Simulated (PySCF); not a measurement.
## Ionisation energy of Md⁷³⁺ by level of theory

Md⁷³⁺ [Ar] 3d10 (1S) → Md⁷⁴⁺ [Ar] 3d9 (2D), as a difference of total energies. All numbers are calculated (PySCF 2.14, the spin-free X2C one-electron Hamiltonian (Gaussian nucleus), in an even-tempered Gaussian basis (17 s from 25 bohr⁻², ratio 2.5; 13 p from 32 bohr⁻², ratio 2.5; 7 d from 32 bohr⁻², ratio 2.5; 4 f from 130 bohr⁻², ratio 2.7; 3 g from 190 bohr⁻², ratio 2.7)). Correlated levels: outer shells: [Ne] frozen; virtual orbitals above 40 to 60 times the deepest correlated orbital energy dropped. The calculations carry no spin-orbit coupling.

| method | ionisation energy (eV) |
| --- | --- |
| UHF | 9560.6 |
| LDA | 9554.4 |
| PBE | 9553.8 |
| PBE0 | 9556.1 |
| r2SCAN | 9557.2 |
| B2PLYP | 9558.2 |
| revPBE | 9553.7 |
| MP2 (outer shells) | 9562.3 |
| SCS-MP2 (outer shells) | 9562.0 |

A first-order spin-orbit estimate (lowest level to lowest level, LS coupling) adds -116.6 eV.

Breit and QED terms and the two-electron picture change are absent.

For comparison: 9430 ± 90 eV (theoretical estimate listed by NIST; NIST Atomic Spectra Database, ionization energies).
